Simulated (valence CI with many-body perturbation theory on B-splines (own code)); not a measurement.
Values are calculated unless marked as measured or tabulated.
## Th58+: what the settings do

Level of theory: valence CI with perturbative core correlation (CI+MBPT): four valence electrons over a frozen Dirac-Fock core [Ar] 3d10, radial functions for each j: 6 s, 6 p, 5 d, 3 f, 1 g, with the one-electron correlation potential Σ1, the two-electron term Σ2, the three-electron term Σ3, Breit, model QED; selected CI, second order for the rest, scaled by the run's own slope (own B-spline code, finite nucleus).

No measured spectrum was set against this ion. As an estimate, large intervals hold to a few tenths of a per cent, small ones and those within an open d or f shell to about a per cent.

The reference run has the lowest level (4s^2 4p1/2^2) J=0 and an ionisation energy of 3944.63 eV. Its largest variational space holds 10000 state functions.

Levels are named by their leading jj configuration (3d3/2^4 stands for four electrons in 3d with j = 3/2), which in mixed levels can hold well under half, so a name can repeat and another be missing.

Changed runs:
A. highest l in the core sums 6 → 7; lowest core n in screening and Σ2 1 → 2
B. scale of Σ2 1 → 0; logarithmic knot step 0.27 → 0.2
C. orbitals per symmetry with explicit Σ2 and valence Breit (the others get mean screening factors) 5 → 4
D. correlating orbitals by l 3 3 3 2 1 → 0 0 0 0 0 (bad on purpose)

Excitation energies of the reference run in cm⁻¹, and shifts in cm⁻¹:

```tsv
Level	Reference	A	B	C	D
(4s^2 4p1/2 4p3/2) J=1	2180910	-7.9	-2656	+11	-507
(4s^2 4p1/2 4p3/2) J=2	2226190	-8.1	-2112	+5.5	-22
(4s 4p1/2^2 4p3/2) J=2	3315220	+11	-2873	+3.9	-581
(4s 4p1/2^2 4p3/2) J=1	3469990	+14	+2403	+8.5	+100
(4s^2 4p1/2 4d3/2) J=2	3879470	+8.1	-995	+6.9	+84
(4s^2 4p1/2 4d3/2) J=1	4083910	+9.2	+8768	+17	+1426
(4s^2 4p1/2 4d5/2) J=2	4442240	+1.3	+4397	+20	+353
(4s^2 4p3/2^2) J=2	4442260	-16	-4526	+23	-364
(4s^2 4p1/2 4d5/2) J=3	4452790	+1.4	+3048	+18	+858
(4s^2 4p3/2^2) J=0	4540380	-18	-3292	+33	+365
(4s 4p1/2^2 4d3/2) J=1	5026800	+26	-498	+12	+10
(4s 4p1/2^2 4d3/2) J=2	5069030	+26	-99	+9.3	+408
Ionisation energy (eV)	3944.63	-0.0084	-0.46	+0.0098	-0.29
```

Run times: 5 timed runs behind this needed 15 to 30 s of wall time each (median 24 s), on one thread of Arm Neoverse V1. The hosts were shared, so the times are rough.
